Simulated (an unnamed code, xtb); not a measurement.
# C3H8F2OSi: which of two isomers lies lower

We compare X, `FC(F)CCO[SiH3]`, a singlet, with Y, `C[SiH2]OCC(F)F`, a singlet. Both are isolated molecules in the gas phase, relaxed with B3LYP-D3(BJ)/def2-SVP; each stands in its lowest conformer found.

Question: Estimate which is lower in electronic energy at CCSD(T)/def2-SVP + ΔMP2/def2-TZVPP, and by roughly how much.

Answer: The CCSD(T)/def2-SVP + ΔMP2/def2-TZVPP calculation puts structure Y lower, by 0.352 eV.

The same difference at several levels:

```csv
level,geometry,E(Y) − E(X) (eV),departure from the last row (eV),"job, with rough time for the two"
B3LYP-D3(BJ)/def2-SVP,B3LYP-D3(BJ)/def2-SVP,−0.361,−0.009,"optimisation, 2.1 min"
HF/def2-SVP,B3LYP-D3(BJ)/def2-SVP,−0.292,+0.060,part of the CCSD(T) run
MP2/def2-SVP,B3LYP-D3(BJ)/def2-SVP,−0.292,+0.060,part of the CCSD(T) run
CCSD(T)/def2-SVP,B3LYP-D3(BJ)/def2-SVP,−0.270,+0.082,single point
CCSD(T)/def2-SVP + ΔMP2/def2-TZVPP,B3LYP-D3(BJ)/def2-SVP,−0.352,,"single point, 97 s"
```

As drawn, Y has 1 C–Si, 1 C–H in place of 1 C–C, 1 Si–H.

None of the levels shown reverses the order. The largest departure from CCSD(T)/def2-SVP + ΔMP2/def2-TZVPP is that of CCSD(T)/def2-SVP, 0.082 eV. Levels run at GFN2-xTB geometries aren't shown. The last row adds to CCSD(T) the change of the MP2 difference between the two basis sets, here −0.082 eV.

With thermal terms from frequencies at re-optimised GFN2-xTB minima (ideal gas, soft modes damped towards free rotors, one conformer each, 298.15 K, 1 atm): on the last row, ΔE + ΔZPE = −0.319, ΔH = −0.312, ΔG = −0.316 eV.

The correlated steps freeze 11 core orbitals. Programs: unnamed code, xtb 6.7.1; the last row on 4 threads of Arm Neoverse V1 on a shared host.
